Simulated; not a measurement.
All-electron atom: Ca3+ in [Ne] 3s2 3p4.5 3d0.5 (fractional occupations, a model configuration).

Method: Dirac Kohn-Sham, PBEsol, spin-unpolarised, spherical densities, finite nucleus; open shells fill j = l - 1/2 first; Fermi nuclear charge, rms radius 3.4776 fm; computed with a radial shooting solver on a logarithmic mesh with Libxc functionals.

Energy parts (eV):
part                      energy
total                 -18406.046
kinetic                18550.490
electron-nucleus      -43178.633
Hartree                 7150.366
exchange-correlation    -928.269

Orbitals (lengths in bohr, moments of r in powers of bohr; r(90%) holds 90 % of the orbital's charge):
orbital  occ.  eigenvalue (eV)  r(90%)  small-component weight
1s1/2       2        -3982.295   0.137                5.10e-03
2s1/2       2        -450.4841   0.567                8.57e-04
2p1/2       2        -373.8885   0.538                8.37e-04
2p3/2       4        -370.1939   0.541                8.29e-04
3s1/2       2         -79.8041    1.67                1.77e-04
3p1/2       2         -60.4630    1.82                1.53e-04
3p3/2     2.5         -60.0331    1.83                1.52e-04
3d3/2     0.5         -31.3967    2.34                9.57e-05
3d5/2       0         -31.3619    2.34                9.55e-05

The highest occupied level is 3d3/2 at -31.397 eV. Summed over all electrons, <r^2> = 12.85 bohr^2, which gives a Langevin (diamagnetic) susceptibility term of -10.2 x 10^-6 cm^3/mol. The electron density at the nucleus is 6149 e/bohr^3. The density falls to 0.001 e/bohr^3 at r = 2.88 bohr.

The run behind this took 0.07 s (wall time) on one thread (processor not recorded).
